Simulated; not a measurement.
Computed with an electronic-structure code on PBE0-D4/def2-TZVP structures; ΔE is electronic, products minus reactants. CCSD(T)/CBS is the MP2 limit (def2-TZVPP, def2-QZVPP) plus CCSD(T) − MP2 in def2-TZVPP, frozen cores. This one scheme is used for every species. DFT in def2-TZVPP. Each species was taken in one conformer, which may not be the lowest.

Reaction (alkene loss): `CCOC(F)(F)F` → `OC(F)(F)F` + ethylene

`CCOC(F)(F)F`:

```xyz
12

C     0.975   -0.123    1.515
C     0.195    0.451    0.365
O    -0.225   -0.648   -0.460
C    -0.947   -0.333   -1.534
F    -2.096    0.289   -1.225
F    -0.294    0.480   -2.380
F    -1.245   -1.448   -2.182
H     1.314    0.685    2.166
H     1.850   -0.667    1.156
H     0.357   -0.804    2.101
H     0.807    1.129   -0.235
H    -0.690    0.991    0.713
```

`OC(F)(F)F`:

Cartesian coordinates in Å:
```
O 0.583 -0.394 0.833
C 0.016 0.056 -0.295
F -1.089 -0.631 -0.617
F 0.887 -0.063 -1.279
F -0.350 1.342 -0.201
H -0.047 -0.311 1.558
```

`C=C`:

Z-matrix (Å, degrees):
```
C
C 1 1.323
H 1 1.085 2 121.7
H 1 1.085 2 121.7 3 -180.0
H 2 1.085 1 121.7 3 -0.0
H 2 1.085 1 121.7 3 -180.0
```

| level | ΔE (kJ/mol) |
| --- | --- |
| PBE-D4 | 85.6 |
| PBE-QIDH | 93.9 |
| BLYP | 51.4 |
| MP2/def2-SVP | 93.1 |

**Question.** What does CCSD(T)/CBS give? (Best estimate.)

**Answer.** The program gave: +77.6 kJ/mol. The listed levels differ from it by 8.0, 16.3, -26.2, 15.5 kJ/mol.

**Question.** What do rigid-rotor, harmonic-oscillator terms from PBE0-D4/def2-TZVP frequencies (298.15 K, 1 bar) make of the CCSD(T)/CBS value? (Estimate.)

**Answer.** The calculation gave: ΔZPE = -15.0 kJ/mol, ΔH = +66.1 kJ/mol, ΔS = 154 J/(mol·K), ΔG = +20.3 kJ/mol. Modes under 50 cm⁻¹ make the entropy rough.

Largest T1 diagnostic among the species: 0.011.

From BLYP to BHLYP (50 % exact exchange), in def2-TZVPP and without D4, ΔE moves by +26.7 kJ/mol. In def2-TZVPP, CCSD(T) changes the Hartree–Fock value by +14.8 kJ/mol (the triples alone add +0.4 kJ/mol) and MP2 changes it by +20.0 kJ/mol. The D4 term adds +11.3 kJ/mol with B3LYP and +6.3 kJ/mol with PBE0; it sums over pairs of atoms, weighted by their polarisabilities, and B3LYP, whose exchange is more repulsive, gets the larger term.

B3LYP here is the variant with VWN-RPA as its local correlation; programs differ in this.

CCSD(T)/CBS has its own doubt, a few kJ/mol and more with outer-core shells, so smaller differences from it don't rank the levels.

Wall-clock times of runs on species here (6 to 12 atoms): PBE-D4/def2-TZVPP single point (3 runs), 0.65 to 4.8 s each on 2 threads, plus one NVIDIA H100 GPU for one of the runs; CCSD(T)/def2-SVP single point (3 runs), 0.35 to 4.9 s each on 2 threads, plus one NVIDIA H100 GPU for one of the runs; PBE0-D4/def2-TZVP relaxation (3 runs), 2.9 to 16 s each on 2 threads, plus one NVIDIA H100 GPU for one of the runs; PBE0-D4/def2-TZVP vibrational analysis (3 runs), 12 s to 1.7 min each on 2 threads, plus one NVIDIA H100 GPU for one of the runs. The processor was AMD EPYC 7R13 (where recorded). Some hosts and some GPUs were shared, so the times are rough. The program was a development build.
